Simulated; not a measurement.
Results of a calculation; reference values are marked as such.
Species: C II. Configuration: [He] 2s2 2p0.5 3p0.5 (fractional occupations, a model configuration). Level of theory: non-relativistic Kohn-Sham, TPSS, spin-polarised, spherical densities, point nucleus; open shells are filled with parallel spins first; meta-GGA in the generalised Kohn-Sham scheme (a radial shooting solver on a logarithmic mesh with Libxc functionals).

Local quantities along the radius. ELF = 1/(1 + alpha^2) is the electron localisation function; alpha = (tau - tau_W)/tau_unif compares the Pauli kinetic energy density with that of the uniform gas (summed over spins); r v_xc is r times the local exchange-correlation potential of spin up (hartree bohr, multiplicative part alone); 4 pi r^2 rho is in e/bohr; -r V(r) is the screened charge that the Kohn-Sham potential of spin up presents (atomic units).

r (bohr)    ELF      alpha   r v_xc  4 pi r^2 rho  -r V(r)
0.012     1.000  0.0005056  -0.1879        0.2027    6.021
0.01525   1.000  0.0005345  -0.1993        0.3151    5.988
0.01954   1.000  0.0005759  -0.2138        0.4915    5.943
0.02484   1.000  0.0006326  -0.2310        0.7454    5.888
0.03158   1.000  0.0007145  -0.2519         1.111    5.819
0.04015   1.000  0.0008373  -0.2768         1.622    5.731
0.05104   1.000   0.001030  -0.3061         2.302    5.622
0.06489   1.000   0.001350  -0.3396         3.155    5.487
0.08315   1.000   0.001946  -0.3783         4.173    5.317
0.1057    1.000   0.003085  -0.4187         5.167    5.123
0.1344    1.000   0.005577  -0.4602         5.963    4.903
0.1708    1.000    0.01183  -0.5006         6.297    4.662
0.2172    0.999    0.03031  -0.5352         5.948    4.408
0.2761    0.991    0.09684  -0.5485         4.888    4.138
0.3509    0.868     0.3906  -0.5083         3.409    3.824
0.4497    0.226      1.851  -0.4429         2.025    3.480
0.5717    0.042      4.788  -0.2702         1.328    3.023
0.7268    0.124      2.663  -0.4974         1.364    2.942
0.9239    0.720     0.6233  -0.7843         1.741    2.902
1.175     0.943     0.2453  -0.6578         1.888    2.465
1.493     0.956     0.2137  -0.7142         1.556    2.267
1.913     0.855     0.4116  -0.6073        0.8848    1.980
2.432     0.182      2.123  -0.4550        0.3595    1.717
3.092     0.013      8.742  -0.3424        0.1408    1.525
3.931     0.067      3.727  -0.4959        0.1201    1.608
4.997     0.244      1.759  -0.6461        0.1250    1.700
6.353     0.207      1.958  -0.3870       0.07509    1.405
8.141     0.078      3.439  -0.3759       0.02489    1.380
10.35     0.012      9.248  -0.3163      0.004438    1.317
13.16     0.001      44.58  -0.1555     0.0003298    1.155

On this mesh the ELF has minima near r = 0.57, 3.1 bohr, which separate the shells, and maxima near 1.3 (0.96), 5.6 (0.25).

Run time: the run behind this took 0.21 s (wall time) on one thread (processor not recorded).
